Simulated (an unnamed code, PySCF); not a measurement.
Reaction 2 R1 → P1, each structure at its B3LYP-D3(BJ)/def2-TZVP stationary point, reached from a drawn start (curvature not checked).
R1, N2 (SMILES N#N) (charge 0, multiplicity 1, Z-matrix in Å and degrees):
```
N
N 1 1.0909
```
P1, N4 (SMILES N#N.N#N) (charge 0, multiplicity 1):
```csv
atom,x (Å),y (Å),z (Å)
N,0.0000,0.0000,-3.1016
N,0.0000,0.0000,-2.0106
N,0.0000,0.0000,2.0106
N,0.0000,0.0000,3.1016
```

P less R. No zero-point or thermal terms. One arrangement of each flexible species, with no search for the lowest. No counterpoise correction.

Correlated levels freeze the cores.

Programs: unnamed code (Gaussian orbitals); PySCF for the D3/D4 terms. Each number belongs to the level named beside it.

| level | reaction energy (kcal/mol) |
|---|---|
| HF/aug-cc-pVDZ | 0.07 |
| PBE/def2-TZVPPD | -0.06 |
| B3LYP/def2-TZVPPD | 0.11 |
| PBE0-D4/def2-TZVPPD | -0.12 |
| BHLYP/def2-TZVPPD | 0.07 |
| BHLYP-D4/def2-TZVPPD | -0.05 |
| B2PLYP-D4/def2-TZVPPD | -0.08 |
| CCSD/aug-cc-pVQZ | -0.06 |
| CCSD(T)/aug-cc-pVQZ | (withheld) |

### Question
Fill in the missing entries.

### Answer

- CCSD(T)/aug-cc-pVQZ, reaction energy (kcal/mol): -0.09

The unnamed code is a first-principles code.
